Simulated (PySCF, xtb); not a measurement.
Ga(H)2(OH)(NH3) (GaH₆NO), SMILES N.[OH][GaH2] (of its parts, which are bonded in the computed structure), neutral, multiplicity 1.

Harmonic wavenumbers (cm⁻¹) from GFN2-xTB run with xtb 6.7.1 at its own minimum, in rising order: 73, 147, 238, 274, 300, 370, 398, 466, 488, 562, 578, 741, 1209, 1474, 1488, 1731, 1758, 3348, 3354, 3392, 3725.

Q: What does PySCF 2.14.0 with ωB97X-D3(BJ)/def2-SVP give at its own minimum? (An estimate is asked for; the answer gives what the named calculation found.)

A: 48, 158, 181, 371, 379, 548, 617, 649, 676, 701, 785, 792, 1176, 1613, 1638, 1939, 1966, 3483, 3616, 3656, 3948. Paired by order, the mean absolute difference is 145 cm⁻¹ and the zero-point energies are 37.3 and 41.4 kcal/mol.
